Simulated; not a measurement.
Species: Bk II. Configuration: [Rn] 5f9 7s1 (the NIST ground configuration). All-electron calculation, scalar-relativistic Kohn-Sham, r2SCAN, spin-polarised, spherical densities, finite nucleus; open shells are filled with parallel spins first (spin-orbit coupling, left out, can overturn this in heavy ions); meta-GGA in the generalised Kohn-Sham scheme; Fermi nuclear charge, rms radius 5.82 fm (estimated from 0.836 A^(1/3) + 0.57 fm). Program: a radial shooting solver on a logarithmic mesh with Libxc functionals.

Normalised radial functions P(r) = r R(r), r in bohr:

```
   r/bohr * 6s down, o 7s up, + 7s down (the largest magnitude, 1.02, reaches the edge; | marks zero, & curves that meet)
0.0006062                             +o*
0.0009797                             |&*
 0.001583                             |& *
 0.002559                             |& *
 0.004135                             |&  *
 0.006682                             |& *
   0.0108                             |&*
  0.01745                           *&|
   0.0282                        *  & |
  0.04558                         *  &|
  0.07366                             |&   *
    0.119                             | &   *
   0.1924                     *    &  |
   0.3109                          * &|
   0.5024                             |    &         *
    0.812                  *      &   |
    1.312  *                     &    |
    2.121                  *          |        +o
    3.427                            *|              +o
    5.539                             *      o+
    8.951                             *&
```

6s down: eigenvalue -60.095 eV, 5 radial nodes at r = 0.0139, 0.0581, 0.149, 0.327, 0.704 bohr, <r> = 1.35 bohr, 90 % of the charge inside 1.92 bohr. 7s up: eigenvalue -9.756 eV, 6 radial nodes at r = 0.0139, 0.0580, 0.149, 0.325, 0.686, 1.59 bohr, <r> = 3.62 bohr, 90 % of the charge inside 5.21 bohr. 7s down (empty): eigenvalue -7.702 eV, 6 radial nodes at r = 0.0139, 0.0580, 0.149, 0.325, 0.685, 1.60 bohr, <r> = 3.80 bohr, 90 % of the charge inside 5.57 bohr.

The calculation behind this took 0.34 s of wall time on one thread (processor not recorded).
